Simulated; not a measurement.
Isolated molecules relaxed with PBE0-D4/def2-TZVP; ΔE leaves out vibrations. CCSD(T)/CBS adds triple-zeta CCSD(T) − MP2 to the extrapolated MP2 energy (def2 sets, frozen cores). DFT in def2-TZVPP. B3LYP here is the variant with VWN-RPA as its local correlation; programs differ in this. def2 core potentials past Kr. For Sn outer-core shells are correlated without core-valence functions, which leaves a few kJ/mol of doubt a bond. One conformer a species, not always the lowest.

Consider the formal exchange of groups at the Sn–C bond: `C[CH2][Sn][F]` + `CC(N)S` → `[F][Sn][SH]` + `CCC(C)N`.

```json
{"level": "CAM-B3LYP-D4", "ΔE (kJ/mol)": "-159.3", "difference from CCSD(T)/CBS": "-2.9"}
{"level": "ωB97X-V", "ΔE (kJ/mol)": "-156.5", "difference from CCSD(T)/CBS": "-0.1"}
{"level": "revPBE", "ΔE (kJ/mol)": "-156.1", "difference from CCSD(T)/CBS": "0.3"}
{"level": "r2SCAN", "ΔE (kJ/mol)": "-164.5", "difference from CCSD(T)/CBS": "-8.1"}
{"level": "B3LYP", "ΔE (kJ/mol)": "-160.7", "difference from CCSD(T)/CBS": "-4.3"}
{"level": "r2SCAN0", "ΔE (kJ/mol)": "-164.4", "difference from CCSD(T)/CBS": "-8.0"}
{"level": "CAM-B3LYP", "ΔE (kJ/mol)": "-159.7", "difference from CCSD(T)/CBS": "-3.3"}
{"level": "HF/def2-TZVPP", "ΔE (kJ/mol)": "-161.9", "difference from CCSD(T)/CBS": "-5.5"}
{"level": "HF/CBS(def2)", "ΔE (kJ/mol)": "-161.5", "difference from CCSD(T)/CBS": "-5.1"}
{"level": "MP2/CBS(def2)", "ΔE (kJ/mol)": "-158.4", "difference from CCSD(T)/CBS": "-2.0"}
{"level": "CCSD(T)/CBS", "ΔE (kJ/mol)": "-156.4", "difference from CCSD(T)/CBS": "0"}
```

Largest T1 diagnostic among the species: 0.016.

In def2-TZVPP, CCSD(T) changes the Hartree–Fock value by +7.7 kJ/mol (the triples alone add +0.2 kJ/mol) and MP2 changes it by +5.6 kJ/mol. At CCSD(T), def2-SVP lies −9.5 kJ/mol from the extrapolated value and def2-TZVPP +2.1 kJ/mol.

CCSD(T)/CBS has its own doubt, a few kJ/mol and more with outer-core shells, so smaller differences from it don't rank the levels.

Wall times of runs on species here (4 to 16 atoms): PBE0-D4/def2-TZVPP single point (4 runs), 0.5 to 4 s each; CAM-B3LYP-D4/def2-TZVPP single point (4 runs), 0.6 to 6 s each; B3LYP-D4/def2-TZVPP single point (4 runs), 0.7 to 6.5 s each; wB97X-V/def2-TZVPP single point (4 runs), 1.3 to 12 s each; PBE0-D4/def2-TZVP vibrational analysis (4 runs), 10 s to 4 min each; CCSD(T)/def2-TZVPP single point (4 runs), 4.7 s to 11 min each. They ran on 2 to 4 threads of various AMD EPYC, Arm Neoverse and Intel Xeon processors. The hosts were shared, and the program was a development build.
